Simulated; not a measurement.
The numbers below are computed, except where a source is named.
Problem. These are the eigenvalues of the occupied orbitals of an atom or ion with whole-number occupations (hartree). Level of theory: scalar-relativistic Kohn-Sham, PBE, spin-unpolarised, spherical densities, point nucleus (a radial shooting solver on a logarithmic mesh with Libxc functionals).

1s: -6943.816
2s: -1407.549
2p: -1055.605
3s: -375.7651
3p: -281.9732
3d: -225.6820
4s: -106.5171
4p: -76.25329
4d: -54.82955
4f: -34.78432
5s: -27.17211
5p: -17.16855
5d: -9.41388
6s: -4.68152
5f: -2.31531
6p: -2.05956
7s: -0.31172
6d: -0.23281

Which element is it, and in what charge state? The configuration may be excited.

Solution. Z = 111, roentgenium, charge 0: Rg in [Rn] 5f14 6d10 7s1. The list shows which subshells hold electrons but not how many an open one holds; the 1s level, -6943.8 hartree, gives Z - s = 117.8 by -(Z - s)^2/2, which with screening and relativity narrows Z to a few neighbours, and the depths of the outer levels then fix element, charge and occupations together.

The calculation behind this took 4.9 s (wall time) on one thread (processor not recorded).
